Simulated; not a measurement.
(CuMe)2 ring (C2H6Cu2): single points at one geometry.

```yaml
crystal:
  periodic: [false, false, false]
  atoms:
    - {symbol: Cu, position_ang: [-0.534036, 0.810797, -0.406212]}
    - {symbol: C, position_ang: [-1.114740, -0.433718, 1.450355]}
    - {symbol: Cu, position_ang: [0.572710, -0.907357, 0.478413]}
    - {symbol: C, position_ang: [1.109969, 0.448566, -1.462403]}
    - {symbol: H, position_ang: [-0.905084, -0.156094, 2.496458]}
    - {symbol: H, position_ang: [-1.820759, -1.280402, 1.454462]}
    - {symbol: H, position_ang: [-1.752528, 0.428016, 1.081194]}
    - {symbol: H, position_ang: [0.881703, 0.182892, -2.508185]}
    - {symbol: H, position_ang: [1.797289, 1.311053, -1.470126]}
    - {symbol: H, position_ang: [1.765485, -0.403754, -1.113966]}
basis:
  gaussian: {orbitals: def2-TZVP, initial_orbitals: start.molden}
hamiltonian: {xc: pbe, dispersion: d4}
scf: {omitted_lower_state_checks: [starts]}
output: {orbitals: {seedname: orbitals}}
```

The file start.molden holds the orbitals of an earlier run on this structure, at another level or in another basis.

```sh
$ dft run in.yaml --threads 4 --pin off --events-out ev --progress --plain --max-ram 3916MiB
```

Shortened log:

```
Functional definition: PBE
1530 factors; their error is unknown
mean field evaluation 1: about -91437.4817 eV, gradient 1.2e1 eV
mean field evaluation 2: about -91437.7297 eV, gradient 5.2e-1 eV
mean field evaluation 4: about -91437.6556 eV, gradient 3.2e-1 eV
mean field evaluation 8: about -91437.6557 eV, gradient 2.6e-5 eV
mean field -91437.65572403 eV, -3360.2718691892 hartree, gradient 2.6e-5 eV, S^2 0.000000; 0 other end points of the search recorded, 0 dependent functions left out
reference -91437.65577688 eV, -3360.2718711311 hartree; 38, 38 occupied and 150, 150 virtual orbitals, 1530 factors
Total energy: -91437.87724500 eV, -3360.2800099345 hartree
Checks for a lower state left out: starts
```

Run time 2.3 s (4 threads of Arm Neoverse V2 on a shared host).

The first input with `correlation: {method: ccsd_t, frozen_orbitals: {C: 1, Cu: 9, H: 0}}` and without the key `hamiltonian` (abridged; 64 s):

```
Functional definition: HF
mean field -91350.15892035 eV, -3357.0564209612 hartree, gradient 4.9e-6 eV, S^2 0.000000
20 core orbitals not correlated: weight in the atoms' cores, before any rotation towards them, 1.000 or more for the frozen orbitals, at most 0.000 for the correlated occupied ones
second order -34.28114836 eV of doubles, -0.00000000 eV of singles
cycle   1  -29.58836876 eV  change     4.7e0 eV  update   2.8e-1
cycle   2  -31.45549261 eV  change    -1.9e0 eV  update   1.8e-1
cycle   3  -31.80854601 eV  change   -3.5e-1 eV  update   5.3e-2
cycle   4  -31.80720105 eV  change    1.3e-3 eV  update   2.7e-2
cycle   5  -31.76321374 eV  change    4.4e-2 eV  update   1.4e-2
cycle   6  -31.76054097 eV  change    2.7e-3 eV  update   7.1e-3
cycle   7  -31.76814903 eV  change   -7.6e-3 eV  update   4.7e-3
cycle   8  -31.76580740 eV  change    2.3e-3 eV  update   2.3e-3
cycle   9  -31.76501747 eV  change    7.9e-4 eV  update   1.3e-3
cycle  10  -31.76777395 eV  change   -2.8e-3 eV  update   6.1e-4
cycle  11  -31.76774952 eV  change    2.4e-5 eV  update   3.1e-4
cycle  12  -31.76677503 eV  change    9.7e-4 eV  update   1.8e-4
cycle  13  -31.76688455 eV  change   -1.1e-4 eV  update   1.3e-4
cycle  14  -31.76681374 eV  change    7.1e-5 eV  update   7.5e-5
cycle  15  -31.76674115 eV  change    7.3e-5 eV  update   4.7e-5
cycle  16  -31.76674146 eV  change   -3.2e-7 eV  update   2.7e-5
cycle  17  -31.76682041 eV  change   -7.9e-5 eV  update   1.3e-5
cycle  18  -31.76682694 eV  change   -6.5e-6 eV  update   8.1e-6
perturbative correction -1.30366736 eV, -0.0479088918 hartree
Total energy: -91383.22941465 eV, -3358.2717392108 hartree
Checks for a lower state left out: starts
```

First input, but with `hamiltonian: {xc: {name: CAM-B3LYP}, dispersion: d4}` (abridged; 4 s):

```
Functional definition: CAM-B3LYP
mean field -91458.09408047 eV, -3361.0229649347 hartree, gradient 2.2e-5 eV, S^2 0.000000
Total energy: -91458.28453586 eV, -3361.0299640412 hartree
Checks for a lower state left out: starts
```

The first input with `gaussian: {orbitals: STO-3G}`, `hamiltonian: {xc: hf}` (abridged; 0.8 s):

```
Functional definition: HF
mean field evaluation 16: about -90307.5493 eV, gradient 2.1e0 eV
mean field evaluation 32: about -90307.6897 eV, gradient 1.5e-5 eV
mean field -90307.68968603 eV, -3318.7463832110 hartree, gradient 3.1e-6 eV, S^2 0.000000
Total energy: -90307.68968603 eV, -3318.7463832110 hartree
Checks for a lower state left out: starts
```

First input, but with `hamiltonian: {xc: pbe0, dispersion: d4}` (abridged; 3.4 s):

```
Functional definition: PBE0
mean field -91437.71827103 eV, -3360.2741677489 hartree, gradient 8.9e-5 eV, S^2 0.000000
Total energy: -91437.90424088 eV, -3360.2810020148 hartree
Checks for a lower state left out: starts
```

As the first input, with `gaussian: {orbitals: def2-SVP, initial_orbitals: start.molden}`, `hamiltonian: {xc: pbe0, dispersion: d4}` (abridged; 1.8 s):

```
Functional definition: PBE0
mean field -91422.28233888 eV, -3359.7069077051 hartree, gradient 3.1e-5 eV, S^2 0.000000
Total energy: -91422.46831571 eV, -3359.7137422275 hartree
Checks for a lower state left out: starts
```

First input, but with `gaussian: {orbitals: def2-SVP, initial_orbitals: start.molden}` (abridged; 1.4 s):

```
Functional definition: PBE
mean field -91421.62603103 eV, -3359.6827888365 hartree, gradient 2.4e-5 eV, S^2 0.000000
Total energy: -91421.84756053 eV, -3359.6909298955 hartree
Checks for a lower state left out: starts
```

Geometry: PBE0-D4/def2-SVP.

Correlated methods freeze 20 core orbitals.
